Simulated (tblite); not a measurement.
Record of a relaxation.

Compound: C4H7BrFO (doublet state).
Atom-mapped SMILES: `[CH3:1][O:2][CH2:3][C@H:4]([F:5])[CH:6][Br:7]` (hydrogens: H8, H9, H10 on C1; H11, H12 on C3; H13 on C4; H14 on C6)

Computed with GFN2-xTB (tblite), gas phase: L-BFGS steps from a force-field or distance-geometry start until the largest atomic force falls under 0.01 eV/Å. 8 of its 60 geometries are shown.

Step 0: E = -678.3288 eV, largest atomic force 1.252 eV/Å
```
atom  x, y, z in Å  |  force x, y, z in eV/Å
C1      0.802   -1.686    0.633   -0.786   0.179   0.240
O2     -0.463   -1.276    0.082    0.790   0.310  -0.162
C3     -0.330   -0.294   -0.935   -0.930  -0.833   0.094
C4      0.040    1.119   -0.445   -0.556  -0.214   0.877
F5      1.341    1.090   -0.015    0.617   0.116   0.102
C6     -0.831    1.584    0.671    0.177  -0.104  -0.067
Br7    -2.187    2.786    0.335   -0.012  -0.048   0.015
H8      0.626   -2.540    1.289   -0.240   0.043  -0.151
H9      1.234   -0.889    1.242    0.100   0.002  -0.116
H10     1.482   -1.984   -0.154    0.238   0.008  -0.242
H11     0.383   -0.637   -1.687    0.336   0.098  -0.064
H12    -1.320   -0.245   -1.430    0.290   0.028   0.300
H13     0.002    1.808   -1.272   -0.033   0.350  -0.528
H14    -0.778    1.162    1.665    0.010   0.065  -0.297
```

Step 8: E = -678.4004 eV, largest atomic force 0.074 eV/Å
```
atom  x, y, z in Å  |  force x, y, z in eV/Å
C1      0.790   -1.680    0.634   -0.003  -0.006  -0.012
O2     -0.445   -1.274    0.079    0.028   0.028   0.022
C3     -0.340   -0.314   -0.925    0.000  -0.050   0.007
C4      0.032    1.115   -0.429   -0.037   0.064   0.009
F5      1.362    1.101   -0.025    0.046   0.013  -0.023
C6     -0.818    1.592    0.670    0.008   0.036   0.036
Br7    -2.193    2.775    0.337   -0.006  -0.042  -0.003
H8      0.568   -2.536    1.267    0.008  -0.010   0.004
H9      1.250   -0.889    1.232   -0.024  -0.043   0.026
H10     1.492   -1.972   -0.155   -0.011  -0.035   0.020
H11     0.412   -0.609   -1.673    0.001   0.023  -0.003
H12    -1.325   -0.260   -1.395    0.005   0.017  -0.023
H13    -0.008    1.794   -1.288   -0.018   0.020  -0.056
H14    -0.776    1.157    1.651    0.004  -0.015  -0.003
```

Step 17: E = -678.4068 eV, largest atomic force 0.047 eV/Å
```
atom  x, y, z in Å  |  force x, y, z in eV/Å
C1      0.784   -1.694    0.643   -0.003   0.003  -0.010
O2     -0.441   -1.259    0.088    0.007   0.006   0.010
C3     -0.335   -0.302   -0.919    0.019  -0.014   0.008
C4      0.034    1.135   -0.438    0.003   0.047   0.006
F5      1.374    1.128   -0.068    0.028  -0.009  -0.001
C6     -0.786    1.624    0.679   -0.036  -0.022   0.007
Br7    -2.221    2.734    0.339   -0.008  -0.031  -0.001
H8      0.547   -2.555    1.265   -0.024   0.023  -0.004
H9      1.253   -0.920    1.257   -0.007  -0.012  -0.015
H10     1.486   -1.997   -0.143   -0.018   0.017  -0.001
H11     0.424   -0.586   -1.663    0.003  -0.043   0.001
H12    -1.317   -0.254   -1.397    0.011   0.004   0.011
H13    -0.032    1.803   -1.305    0.001   0.029  -0.024
H14    -0.770    1.144    1.639    0.025   0.002   0.013
```

Step 25: E = -678.4098 eV, largest atomic force 0.053 eV/Å
```
atom  x, y, z in Å  |  force x, y, z in eV/Å
C1      0.775   -1.697    0.647   -0.011   0.016   0.006
O2     -0.445   -1.235    0.103    0.014  -0.011  -0.026
C3     -0.325   -0.294   -0.918   -0.004  -0.004   0.005
C4      0.044    1.147   -0.449   -0.016   0.032   0.033
F5      1.385    1.152   -0.090    0.012  -0.017   0.020
C6     -0.778    1.620    0.677   -0.014   0.017   0.007
Br7    -2.252    2.682    0.342    0.020  -0.048   0.008
H8      0.519   -2.556    1.263    0.011   0.008  -0.003
H9      1.257   -0.935    1.266    0.013   0.000  -0.015
H10     1.470   -2.004   -0.144   -0.043   0.009   0.025
H11     0.434   -0.603   -1.654   -0.013   0.020   0.003
H12    -1.306   -0.243   -1.396    0.001  -0.006  -0.029
H13    -0.038    1.823   -1.310    0.003  -0.031  -0.011
H14    -0.741    1.143    1.640    0.025   0.014  -0.024
```

Step 34: E = -678.4141 eV, largest atomic force 0.081 eV/Å
```
atom  x, y, z in Å  |  force x, y, z in eV/Å
C1      0.751   -1.688    0.651    0.020  -0.002  -0.014
O2     -0.464   -1.214    0.106    0.048  -0.006  -0.021
C3     -0.320   -0.284   -0.921   -0.003  -0.008  -0.011
C4      0.056    1.155   -0.452   -0.016   0.041   0.036
F5      1.394    1.154   -0.086    0.010  -0.009  -0.040
C6     -0.757    1.625    0.681   -0.031   0.025   0.005
Br7    -2.309    2.572    0.352    0.049  -0.062   0.016
H8      0.491   -2.538    1.280   -0.002   0.022  -0.021
H9      1.261   -0.931    1.255   -0.052   0.008  -0.020
H10     1.429   -2.010   -0.148    0.007  -0.044   0.032
H11     0.447   -0.599   -1.645    0.016  -0.020   0.014
H12    -1.288   -0.228   -1.423   -0.044   0.003   0.008
H13    -0.026    1.824   -1.319    0.023   0.003   0.028
H14    -0.665    1.162    1.647   -0.024   0.049  -0.012
```

Step 42: E = -678.4205 eV, largest atomic force 0.184 eV/Å
```
atom  x, y, z in Å  |  force x, y, z in eV/Å
C1      0.695   -1.673    0.648    0.021  -0.071   0.020
O2     -0.503   -1.185    0.080    0.113   0.041   0.004
C3     -0.311   -0.255   -0.939    0.028  -0.023  -0.025
C4      0.092    1.177   -0.457   -0.037   0.021   0.047
F5      1.429    1.155   -0.106   -0.014   0.023  -0.016
C6     -0.700    1.652    0.692   -0.134   0.007   0.024
Br7    -2.439    2.223    0.390    0.176  -0.052   0.012
H8      0.407   -2.478    1.319   -0.037   0.014   0.071
H9      1.234   -0.900    1.207   -0.051  -0.067  -0.046
H10     1.356   -2.082   -0.126   -0.010   0.071   0.010
H11     0.480   -0.590   -1.624   -0.008   0.006  -0.091
H12    -1.262   -0.184   -1.472   -0.012   0.040   0.002
H13     0.013    1.859   -1.317   -0.022  -0.059   0.034
H14    -0.492    1.280    1.681   -0.012   0.049  -0.045
```

Step 51: E = -678.4263 eV, largest atomic force 0.017 eV/Å
```
atom  x, y, z in Å  |  force x, y, z in eV/Å
C1      0.692   -1.681    0.650    0.005  -0.009   0.007
O2     -0.495   -1.192    0.061    0.012  -0.004   0.004
C3     -0.304   -0.254   -0.949   -0.001   0.001  -0.001
C4      0.095    1.174   -0.449    0.006   0.008  -0.010
F5      1.434    1.165   -0.109   -0.006  -0.003   0.012
C6     -0.701    1.644    0.698    0.004  -0.012  -0.012
Br7    -2.438    2.182    0.384   -0.009   0.007   0.011
H8      0.387   -2.467    1.336   -0.004  -0.003  -0.003
H9      1.226   -0.902    1.203   -0.007  -0.006  -0.007
H10     1.361   -2.096   -0.112    0.005   0.001   0.011
H11     0.472   -0.579   -1.657    0.003   0.005   0.003
H12    -1.262   -0.167   -1.467   -0.008   0.003  -0.005
H13     0.003    1.855   -1.307   -0.004   0.006  -0.012
H14    -0.474    1.319    1.697    0.006   0.005   0.002
```

Step 59: E = -678.4266 eV, largest atomic force 0.009 eV/Å
```
atom  x, y, z in Å  |  force x, y, z in eV/Å
C1      0.692   -1.683    0.650    0.003  -0.002   0.000
O2     -0.493   -1.194    0.058    0.004  -0.007   0.003
C3     -0.303   -0.254   -0.951    0.002  -0.004   0.002
C4      0.094    1.175   -0.451    0.004   0.002  -0.002
F5      1.432    1.166   -0.106   -0.003   0.003   0.001
C6     -0.703    1.643    0.695    0.006   0.002  -0.003
Br7    -2.441    2.182    0.391   -0.001   0.001   0.007
H8      0.384   -2.469    1.336   -0.002   0.008  -0.004
H9      1.225   -0.904    1.204   -0.006  -0.006   0.002
H10     1.365   -2.100   -0.107   -0.005   0.006  -0.002
H11     0.473   -0.575   -1.660    0.001  -0.002  -0.003
H12    -1.262   -0.167   -1.467    0.003  -0.007  -0.005
H13     0.003    1.855   -1.310   -0.003   0.002  -0.001
H14    -0.467    1.325    1.695   -0.003   0.004   0.006
```

**Question.** Summarise the path.

**Answer.** The energy falls by 2.26 kcal/mol from step 0 to step 59; nine tenths of that is first reached at step 37. It rises by more than 0.2 meV at step 42. The largest force goes from 1.252 to 0.009 eV/Å. Among the bonds O2–C3 changes most (a near tie, within 0.001 Å, with another), from 1.420 to 1.392 Å; the atoms move by 0.232 Å rms after alignment.

**Question.** Follow the three bonds and two angles with the largest change from start to end.

**Answer.** 
```csv
step,E above end (kcal/mol),largest force (eV/Å),O2–C3 (Å),C1–O2 (Å),C3–C4 (Å),C4–C3–H11 (°),H11–C3–H12 (°)
0,2.26,1.252,1.420,1.440,1.541,110.5,106.8
3,0.89,0.236,1.393,1.415,1.567,108.5,108.3
5,0.68,0.227,1.392,1.413,1.568,107.3,109.5
8,0.60,0.074,1.393,1.413,1.558,107.4,109.7
10,0.57,0.082,1.391,1.412,1.558,107.4,109.6
13,0.51,0.089,1.391,1.412,1.563,106.6,109.6
15,0.48,0.070,1.393,1.414,1.562,106.3,109.6
18,0.45,0.042,1.392,1.414,1.560,106.5,109.5
21,0.42,0.057,1.392,1.413,1.563,106.9,109.6
23,0.41,0.054,1.393,1.413,1.563,107.1,109.7
26,0.38,0.046,1.393,1.413,1.560,107.4,109.9
28,0.36,0.062,1.392,1.412,1.560,107.4,109.8
31,0.33,0.055,1.393,1.412,1.562,107.3,109.4
33,0.30,0.068,1.393,1.413,1.560,107.2,109.2
36,0.24,0.087,1.392,1.413,1.560,107.1,109.7
38,0.19,0.081,1.392,1.412,1.563,107.0,110.1
41,0.13,0.148,1.393,1.412,1.565,106.7,110.1
44,0.09,0.069,1.392,1.412,1.564,106.8,110.0
46,0.04,0.080,1.392,1.411,1.564,107.0,109.6
49,0.01,0.033,1.393,1.412,1.565,107.1,109.6
51,0.01,0.017,1.392,1.412,1.564,107.1,109.7
54,0.00,0.017,1.392,1.412,1.564,107.1,109.8
56,0.00,0.016,1.392,1.412,1.564,107.0,109.8
59,0.00,0.009,1.392,1.412,1.564,107.1,109.8
```

The cost below is that of the whole relaxation. The run took 0.35 s wall on one thread of an Arm Neoverse V1, no GPU, shared host with 32 logical CPUs at a one-minute load of 9.3.
